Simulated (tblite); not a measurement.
Species: C₂H₆BFO₃.
Z-matrix (Å and degrees, GFN2-xTB geometry), rows numbered from 1:
```
C 
C   1  1.5185
F   2  1.3835  1  108.68
O   2  1.3811  1  110.54  3   118.57
B   4  1.3762  2  122.36  1   158.67
O   5  1.3556  4  118.16  2   175.00
O   5  1.3518  4  121.08  2    -7.27
H   1  1.0866  2  109.15  3   -62.87
H   1  1.0851  2  109.43  3   177.46
H   1  1.0859  2  109.49  3    57.01
H   2  1.1008  1  112.57  3  -116.11
H   6  0.9563  5  114.38  4    -2.56
H   7  0.9565  5  113.93  4  -179.80
```

Computed with GFN2-xTB (tblite): harmonic, unscaled wavenumbers at the GFN2-xTB geometry, gas phase. Against measured fundamentals such values can be off by several per cent, at times by over 20. One conformer, not necessarily the lowest.

Harmonic wavenumbers (cm⁻¹): 39.0, 96.8, 145.0, 177.1, 293.7, 383.5, 402.4, 499.4, 515.4, 527.4, 547.2, 609.1, 804.9, 872.3, 935.6, 947.5, 982.3, 1079.7, 1116.0, 1157.4, 1252.7, 1298.8, 1308.0, 1319.5, 1383.6, 1459.0, 1467.8, 2875.9, 3055.2, 3058.5, 3065.7, 3647.1, 3650.9.

A = 4973, B = 1583, C = 1407 MHz; mass 108.039 u (most abundant isotopes); point group C1, symmetry number 1.

What is the zero-point energy?

Half the sum of the wavenumbers: 20487 cm⁻¹ = 245.08 kJ/mol.

Give the ideal-gas entropy at 500 K and 1 bar in the rigid-rotor, harmonic-oscillator model (classical rotation).

Translation 178.00, rotation 122.61, vibration 150.14: S = 450.7 J/(mol K).

And Cp and H(500 K) − H(0)?

Cp = 177.77 J/(mol K), of which vibrations give 144.52 (their classical limit is 33 R = 274.4); H(500 K) − H(0) = 54.91 kJ/mol without the zero-point energy, 38.28 from vibrations.

Which modes carry the vibrational entropy at 500 K?

39.0 cm⁻¹: 26.50; 96.8 cm⁻¹: 18.97; 145.0 cm⁻¹: 15.64; 177.1 cm⁻¹: 14.01; 293.7 cm⁻¹: 9.96; 383.5 cm⁻¹: 7.90 J/(mol K); the other 27 give 57.15 together.

How do the functions run with temperature in this model?

```tsv
T (K)	S (J/(mol K))	Cp (J/(mol K))	H − H(0) (kJ/mol)	G − H(0) (kJ/mol)	ln q(vib)
100	273.8	64.6	4.85	-22.52	1.37
200	328.1	96.2	12.88	-52.75	3.23
300	373.1	127.3	24.07	-87.85	5.11
800	545.0	222.0	115.57	-320.41	14.13
1000	596.6	240.3	161.90	-434.69	17.35
```

q(vib) and H(0) count from the zero-point level.

What must be added to the electronic energy to get the Gibbs energy at 500 K and 1 bar?

ZPE + [H(500 K) − H(0)] − T·S = 245.08 + 54.91 − 225.37 = 74.62 kJ/mol.

Blend soft modes into free rotors: weight 1/[1 + (100 cm⁻¹/ν̃)⁴] for the oscillator and the rest for a rotor with moment μB/(μ + B), μ = h/(8π²ν), B = 10⁻⁴⁴ kg m². What vibrational entropy results?

138.54 J/(mol K) in place of 150.14, which changes −T·S at 500 K by +5.80 kJ/mol.

Hindered rotation and anharmonicity are outside this model. Other conformers, if any are populated, would add a mixing term that is left out. The structure is chiral; the term R ln 2 for an equal mix with its mirror image is left out.
